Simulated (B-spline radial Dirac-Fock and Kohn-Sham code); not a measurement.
## X-ray scattering factor of Br⁵⁺

System: Br⁵⁺ in the configuration [Ar] 3d9 4s2 4p1 (an excited configuration).

The computed values come from a B-spline atomic structure program: Dirac-Fock densities. f₀ is the Fourier transform of the spherical electron density, S the Waller-Hartree incoherent function, and s = sin θ/λ.

| s (Å⁻¹) | f₀ | S |
| --- | --- | --- |
| 0 | 30.000 | 0.000 |
| 0.05 | 29.743 | 0.319 |
| 0.1 | 29.010 | 1.182 |
| 0.15 | 27.900 | 2.365 |
| 0.2 | 26.542 | 3.639 |
| 0.25 | 25.062 | 4.864 |
| 0.3 | 23.558 | 5.999 |
| 0.35 | 22.091 | 7.062 |
| 0.4 | 20.690 | 8.082 |
| 0.45 | 19.363 | 9.076 |
| 0.5 | 18.108 | 10.044 |
| 0.6 | 15.797 | 11.875 |
| 0.7 | 13.745 | 13.534 |
| 0.8 | 11.970 | 15.020 |
| 0.9 | 10.486 | 16.353 |
| 1 | 9.285 | 17.548 |
| 1.1 | 8.339 | 18.612 |
| 1.2 | 7.604 | 19.555 |
| 1.4 | 6.587 | 21.116 |
| 1.6 | 5.920 | 22.338 |
| 1.8 | 5.404 | 23.324 |
| 2 | 4.938 | 24.146 |
| 2.5 | 3.843 | 25.716 |
| 3 | 2.913 | 26.785 |
| 3.5 | 2.237 | 27.501 |
| 4 | 1.793 | 27.988 |
| 5 | 1.336 | 28.605 |
| 6 | 1.123 | 29.008 |

f₀ starts at the number of electrons, 30, and has fallen to half at s ≈ 0.64 Å⁻¹. The sum of ⟨r²⟩ over the electrons is 14.11 bohr².
